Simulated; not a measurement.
Reactions of `O=CCOCF`.

Calculated with an electronic-structure code (gas phase, PBE0-D4/def2-TZVP geometries, no zero-point term in ΔE). CCSD(T)/CBS is the MP2 limit (def2-TZVPP, def2-QZVPP) plus CCSD(T) − MP2 in def2-TZVPP, frozen cores. This one scheme is used for every species. Functionals use def2-TZVPP. Each species was taken in one conformer, which may not be the lowest.

```csv
reaction,CCSD(T)/CBS(def2) (kJ/mol)
`O=CCOCF` + `C=C(O)S` → `C=C(O)SCF` + `O=CCO`,-20
`O=CCOCF` + `C=N` → `C=NCF` + `O=CCO`,-26
`O=CCOCF` + H₂S → `O=CCS` + `OCF`,-30
`O=CCOCF` + `N=C[SiH3]` → `O=C/N=C\[SiH3]` + `COCF`,?
`O=CCOCF` + H₂O → `O=CCO` + `OCF`,0
`O=CCOCF` + H–F → `FCOCF` + `C=O`,?
`O=CCOCF` + `OC[SiH2]Cl` → `O=COC[SiH2]Cl` + `COCF`,-56
```

Fill in the missing values. (Estimate.)

Computed: `O=CCOCF` + `N=C[SiH3]` → `O=C/N=C\[SiH3]` + `COCF`: -18.8 kJ/mol; `O=CCOCF` + H–F → `FCOCF` + `C=O`: +47.3 kJ/mol.

Largest T1 diagnostic: 0.017, for `O=C/N=C\[SiH3]`.

Wall-clock times of runs on species here: PBE0-D4/def2-TZVP vibrational analysis (16 runs), 0.8 s to 4.7 min each. They ran on 2 to 4 threads of various Arm Neoverse and Intel Xeon processors (where recorded). Some shared hosts; development build.
